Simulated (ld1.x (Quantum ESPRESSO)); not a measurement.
# Pseudopotential generation for californium: PAW, LDA (PZ), scalar-relativistic.

```
Element                 : Cf
Generator               : ld1.x (Quantum ESPRESSO) 7.5
Type                    : PAW
Functional              : LDA (PZ)
Relativity              : scalar-relativistic
Frozen core             : [Rn] 5f9
Valence charge          : 3
Reference configuration : 6d1.5 7s1.5 7p0
Partial waves           : 7s (bound): rcut 2.50, rcutus 3.35 bohr; 7s channel at 1.5 Ry: rcut 2.50, rcutus 3.35 bohr; 7p (bound, empty): rcut 2.70, rcutus 3.30 bohr; 7p channel at 2.35 Ry: rcut 2.70, rcutus 3.30 bohr; 6d (bound): rcut 3.15, rcutus 4.20 bohr; 6d channel at 2.05 Ry: rcut 3.15, rcutus 4.20 bohr
Local potential         : all-electron potential smoothed inside 3.65 bohr (lloc = -2)
Core correction         : Bessel-smoothed model core, default radius (core density twice the valence density)
Augmentation charge     : BESSEL, radius 2.35 bohr
```

* Cutoffs needed: 6 Ry and 6 Ry (the cutoffs (Ry, on a coarse ladder) from which the occupation-weighted sum of valence levels, in a spherical-Bessel basis at the reference potential, stays within 10 and 1 mRy of its value at 400 Ry) The cutoffs count occupied waves only; the empty 7p level needs 12 Ry at the loose tolerance.
* Ghost test: ghost state, extra bound levels that the all-electron valence spectrum of the same l lacks: p at -17.8 eV; a true bound ghost makes a file unfit for plane-wave use (spherical-Bessel basis up to 400 Ry, 20 bohr box)
* Configuration tests: test run stopped at test 6 of 9 (negative rho), 1 before it not solved; not counted: 6d1 7s0 7p2 (solver errors, printed error -19.4 eV)
* Lowest eigenvalue of the overlap operator: 0.01 (p channel)

Run time: the calculation behind this needed 2.6 s (wall time) on one thread (processor not recorded).
